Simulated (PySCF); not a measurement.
Excitations are Tamm–Dancoff values on a coarser integration grid. The basis has no diffuse functions, so Rydberg states are missing or too high.

Z-matrix (Å, degrees):
```
Si
O 1 1.6577
H 2 0.9603 1 117.29
H 1 1.4944 2 109.65 3 51.50
C 1 1.8574 4 110.41 2 -115.88
H 5 1.0923 1 110.95 4 59.94
H 5 1.0930 6 108.10 1 122.21
H 5 1.0934 6 107.90 7 116.54
C 1 1.8666 4 108.16 2 121.75
H 9 1.0935 1 110.97 4 179.56
H 9 1.0935 10 107.85 1 -122.62
H 9 1.0941 10 107.94 11 -115.75
```
Charge 0, spin multiplicity 1.

What is the computed S1–T1 gap (TDA), HOMO and HOMO–LUMO gap (PySCF 2.14.0 with PBE-D3(BJ)/def2-TZVP // r2SCAN-D4/def2-TZVP)?


S1–T1 gap (TDA): 0.29 eV
HOMO: -6.72 eV
HOMO–LUMO gap: 6.63 eV
